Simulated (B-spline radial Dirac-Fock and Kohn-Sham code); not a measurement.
## Relativistic shifts of the levels of Pu⁶¹⁺

System: the Pu⁶¹⁺ ion, configuration [Ar] 3d10 4s2 4p3.

Both columns are ΔSCF binding energies of the configuration average from a radial atomic solver: non-relativistic Hartree-Fock with a point nucleus, and Dirac-Fock with a finite nucleus and the Coulomb interaction alone, averaged over the two j levels with weights 2j+1.

```csv
shell,Hartree-Fock (eV),Dirac-Fock (eV),shift (eV),shift (%)
1s,109339.0,126341.4,+17002.40,+15.55
2s,22164.7,26935.1,+4770.41,+21.52
3s,8166.3,9485.3,+1318.99,+16.15
3d,7371.0,7394.5,+23.46,+0.32
4s,4105.5,4588.4,+482.86,+11.76
4p,3980.3,4193.2,+212.87,+5.35
```

Relativity binds 1s, 2s, 3s, 3d, 4s, 4p more strongly, among those listed most of all 2s in relative terms.

Values without a named source are computed, but for edge energies of neutral atoms, which are taken from tables.
